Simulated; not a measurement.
Spin states of [Al(Me)(OiPr)]+ ([CH3][Al+][O]C(C)C). Each multiplicity (1, 3) was relaxed separately from this start (or a copy with other small noise):

```xyz
16

Al    -0.2260     0.7411     1.5723
C     -0.0229     1.3693     3.4288
H     -0.3659     0.5330     4.1264
H     -0.7058     2.2294     3.5739
H      0.9923     1.6664     3.6738
O     -0.3475     0.2489     0.1031
C     -0.3918    -0.2691    -1.2880
C     -0.4634    -1.7917    -1.2023
C      0.8529     0.2809    -1.9942
H     -1.3430     0.1704    -1.7169
H      0.4606    -2.1543    -0.7950
H     -0.5623    -2.1896    -2.2098
H     -1.2721    -2.0570    -0.6125
H      0.8896     1.3364    -1.9624
H      1.7013    -0.1222    -1.5952
H      0.8040     0.0083    -3.1021
```

Charge 1. Energies are electronic, without zero-point terms. Only these multiplicities were tried. The multiplicity alone is fixed; the spatial state is the one that the search reached.

Problem. What spin state does PBE/def2-TZVP (unrestricted) prefer here?

Solution. Singlet < triplet. The singlet lies lowest; the triplet follows 60.8 kcal/mol above it.

| state | ΔE (kcal/mol) | <S²> | point group | bonding | Hessian |
|---|---|---|---|---|---|
| singlet | 0.0 | 0.00 | C1 | same bonds, linear | very flat minimum (lowest mode 2i cm⁻¹; its symmetry is not resolved) |
| triplet | 60.8 | 2.00 | Cs | same bonds, bent, 106° | minimum |

- singlet: distances Al1–C2 1.920 Å, Al1–O6 1.614 Å; angles at Al1 178°.
- triplet: distances Al1–C2 2.027 Å, Al1–O6 1.777 Å; angles at Al1 106°.
